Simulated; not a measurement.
Trial structure: C2H2F2Si (intended: SMILES FC1=C[Si@@H]1F), flat 2D drawing taken as the geometry; pre-relaxed with PBE0/def2-TZVP. The geometry shown is the pre-relaxed one.

```xyz
7

F     -1.5642    -1.7782     0.0000
C     -0.7300    -0.7512     0.0000
C      0.6282    -0.7664     0.0000
Si     0.0178     0.9110     0.0000
F      1.2607     1.9361     0.0000
H      1.3957    -1.5364     0.0000
H     -1.0082     1.9850     0.0000
```
Charge 0, spin multiplicity 1.

Question: Where does a relaxation with frozen-core MP2/def2-TZVP, restricted take it?

Answer: After 5 energy evaluations the energy has fallen by 0.15 kcal/mol and the intended bonds are there. The end point (Cs): first-order saddle, 310i cm⁻¹. The lowest imaginary mode moves mainly H7, H6. The symmetry of the start probably held the run here.
Displaced along the imaginary mode, the structure relaxes by a further 29.9 kcal/mol and now the bonds are those of the previous point (now against before: sorted bond angles differing by up to 30°; F–C–Si–F torsions 74° against 180°). The end point (C1): minimum.

Final geometry:
Bonds (Å): F1–C2 1.327, C2–C3 1.348, C2–Si4 1.784, C3–Si4 1.809, C3–H6 1.082, Si4–F5 1.594, Si4–H7 1.466; angles (°): F1–C2–C3 133.3, F1–C2–Si4 157.8, C3–C2–Si4 68.9, C2–C3–Si4 67.0, C2–C3–H6 136.5, Si4–C3–H6 156.5, C2–Si4–C3 44.1, C2–Si4–F5 123.1, C2–Si4–H7 126.0, C3–Si4–F5 122.4, C3–Si4–H7 125.5, F5–Si4–H7 105.2.

Bonds are judged by distance (1.2 times the sum of covalent radii, 1.32 for bridging hydrogen, 1.5 where pieces are held stiffly; atoms across a flat four-ring of two O, N, S or halogen bridges, and doubly bridged s-block atoms, are not joined).
